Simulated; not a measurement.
Reaction (formal exchange of groups at the Si–H bond): `[SiH2]1[SiH2][SiH2]1` + `C=C(F)Cl` → `Cl[SiH]1[SiH2][SiH2]1` + `C=CF`

Program: an electronic-structure code. Geometries: PBE0-D4/def2-TZVP. ΔE: electronic, gas phase. CCSD(T)/CBS adds triple-zeta CCSD(T) − MP2 to the extrapolated MP2 energy (def2 sets, frozen cores). DFT in def2-TZVPP. HSE06 is defined as in plane-wave codes.

```json
{"level": "r2SCANh-D4", "ΔE (kcal/mol)": "-33.2"}
{"level": "PBE", "ΔE (kcal/mol)": "-31.3"}
{"level": "BLYP", "ΔE (kcal/mol)": "-32.6"}
{"level": "HSE06", "ΔE (kcal/mol)": "-32.6"}
{"level": "CAM-B3LYP", "ΔE (kcal/mol)": "-33.4"}
{"level": "SCS-MP2/def2-TZVPP", "ΔE (kcal/mol)": "-34.2"}
{"level": "HF/def2-QZVPP", "ΔE (kcal/mol)": "-37.4"}
{"level": "MP2/def2-QZVPP", "ΔE (kcal/mol)": "-35.0"}
```

Question: What does CCSD(T)/CBS give? (Best estimate.)

Answer: Computed: -34.6 kcal/mol. The listed levels differ from it by 1.4, 3.3, 2.0, 2.0, 1.2, 0.4, -2.8, -0.4 kcal/mol.

Largest T1 diagnostic among the species: 0.015.

From PBE to PBE0 (25 % exact exchange), in def2-TZVPP and without D4, ΔE moves by −1.4 kcal/mol. In def2-TZVPP, CCSD(T) changes the Hartree–Fock value by +3.7 kcal/mol (the triples alone add +0.7 kcal/mol) and MP2 changes it by +2.9 kcal/mol.

CCSD(T)/CBS has its own doubt, a few kJ/mol and more with outer-core shells, so smaller differences from it don't rank the levels.

Wall-clock times of runs on species here (6 to 9 atoms): PBE0-D4/def2-TZVPP single point (4 runs), 1.1 to 7.5 s each; MP2/def2-QZVPP single point (4 runs), 5.5 to 44 s each; PBE0-D4/def2-TZVP relaxation (4 runs), 8 to 46 s each; PBE0-D4/def2-TZVP vibrational analysis (4 runs), 30 s to 5.9 min each. They ran on 2 threads of Arm Neoverse V2 (where recorded). Some hosts were shared, so the times are rough. The program was a development build.
